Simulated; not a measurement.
A set of 12 reactions (group exchange), with CCSD(T)/CBS values in kJ/mol:

```json
{"reaction": "`[F][AlH][SbH2]` + SiH₄ → `[SiH3][SbH2]` + `[F][AlH2]`", "ΔE": "31.3"}
{"reaction": "`N[SiH](F)CF` + `C#C` → `C#C[SiH](F)CF` + NH₃", "ΔE": "32.1"}
{"reaction": "`C[BH][Al]([OH])[F]` + `CF` → `[OH][Al]([F])[F]` + `CBC`", "ΔE": "-308.8"}
{"reaction": "`O=C(O)[TeH]` + `FC1C=N1` → `FC1N=C1[TeH]` + `O=CO`", "ΔE": "-13.2"}
{"reaction": "`CCOC=O` + `N[SiH](F)Cl` → `C[Si](N)(F)Cl` + `COC=O`", "ΔE": "-43.0"}
{"reaction": "`CC(O)CCO` + CH₄ → `CC(C)CCO` + H₂O", "ΔE": "-19.8"}
{"reaction": "`[I][Al]1[CH2][CH2]1` + `[AlH2][SiH3]` → `[SiH3][AlH][Al]1[CH2][CH2]1` + HI", "ΔE": "115.6"}
{"reaction": "`[Br][Ag]` + `[LiH]` → `[Li][Ag]` + HBr", "ΔE": "-49.2"}
{"reaction": "`[Cu][I]` + `OC(Cl)Br` → `[Cu][Br]` + `OC(Cl)I`", "ΔE": "14.9"}
{"reaction": "`[OH][SbH][CH2][SiH3]` + CH₄ → `[CH3][SbH][OH]` + `C[SiH3]`", "ΔE": "14.1"}
{"reaction": "`C=C(O)[SiH2]C=O` + `OC(F)(F)F` → `C=C(O)[SiH3]` + `O=COC(F)(F)F`", "ΔE": "-9.3"}
{"reaction": "`C=[C]([AlH2])[SiH2]S` + `[CH3][GeH2][CH3]` → `[CH3][GeH2][CH2][AlH2]` + `C=C[SiH2]S`", "ΔE": "22.6"}
```

Program: an electronic-structure code. Geometries: PBE0-D4/def2-TZVP. ΔE: electronic, gas phase. CCSD(T)/CBS is the MP2 limit (def2-TZVPP, def2-QZVPP) plus CCSD(T) − MP2 in def2-TZVPP, frozen cores. This one scheme is used for every species. DFT in def2-TZVPP. B3LYP here is the variant with VWN-RPA as its local correlation; programs differ in this. Elements past krypton have def2 core potentials. For Ag, Br, Ge, I, Li, Sb, Te outer-core shells are correlated without core-valence functions, which leaves a few kJ/mol of doubt a bond. Scalar relativity is left out up to krypton. One conformer a species, not always the lowest. Close contacts that the SMILES don't draw, and that count in the energies: S···Al 2.57 Å in `C=[C]([AlH2])[SiH2]S`.

(1) Give the mean, mean absolute and largest difference (level minus CCSD(T)/CBS, kJ/mol) for: PBE-D4, ωB97X-V, ωB97M-V, B2PLYP, PBE, r2SCAN, B3LYP, HF/def2-TZVPP, MP2/def2-TZVPP, CCSD(T)/def2-TZVPP, HF/def2-QZVPP, MP2/def2-QZVPP, SCS-MP2/def2-QZVPP, MP2/CBS(def2). (Best estimate.)

The largest T1 diagnostic in the set is 0.028, for `[Li][Ag]` (customary mark 0.02).

CCSD(T)/CBS is a level of theory with its own doubt, and the functionals carry their triple-zeta basis error, so these figures describe this set and don't rank the functionals.

Results:

(1) The calculation gave: 
| level | mean | mean absolute | largest |
| --- | --- | --- | --- |
| PBE-D4 | -1.4 | 9.1 | -31.4 |
| ωB97X-V | 5.1 | 7.4 | 38.0 |
| ωB97M-V | 4.2 | 6.0 | 27.3 |
| B2PLYP | 0.3 | 2.7 | 11.0 |
| PBE | -1.7 | 9.7 | -31.5 |
| r2SCAN | -0.9 | 5.1 | -14.3 |
| B3LYP | 0.5 | 5.3 | 17.1 |
| HF/def2-TZVPP | 8.3 | 13.0 | 67.6 |
| MP2/def2-TZVPP | -0.7 | 4.1 | -13.8 |
| CCSD(T)/def2-TZVPP | 0.1 | 2.5 | -6.6 |
| HF/def2-QZVPP | 8.0 | 13.0 | 70.6 |
| MP2/def2-QZVPP | -0.9 | 4.3 | -17.4 |
| SCS-MP2/def2-QZVPP | 0.7 | 3.5 | 12.9 |
| MP2/CBS(def2) | -0.8 | 4.4 | -18.1 |

Wall times of runs on species here (2 to 18 atoms): PBE-D4/def2-TZVPP single point (47 runs), 0.2 to 8 s each on 2 to 4 threads, plus one NVIDIA H100 GPU for 2 of the runs; B97M-V/def2-TZVPP single point (44 runs), 0.41 to 15 s each on 2 to 4 threads, plus one NVIDIA H100 GPU for one of the runs; CCSD(T)/def2-QZVPP single point (16 runs), 0.46 s to 8 min each on 2 to 4 threads, plus one NVIDIA H100 GPU for 3 of the runs; wB97M-V/def2-TZVPP single point (47 runs), 0.55 to 19 s each on 2 to 4 threads, plus one NVIDIA H100 GPU for 2 of the runs; MP2/def2-QZVPP single point (28 runs), 7.5 to 39 s each on 2 to 4 threads, plus one NVIDIA H100 GPU for 2 of the runs; PBE0-D4/def2-TZVP vibrational analysis (43 runs), 0.8 s to 4.2 min each on 2 to 4 threads. They ran on various AMD EPYC, Arm Neoverse and Intel Xeon processors (where recorded). Some hosts and some GPUs were shared, and the program was a development build.
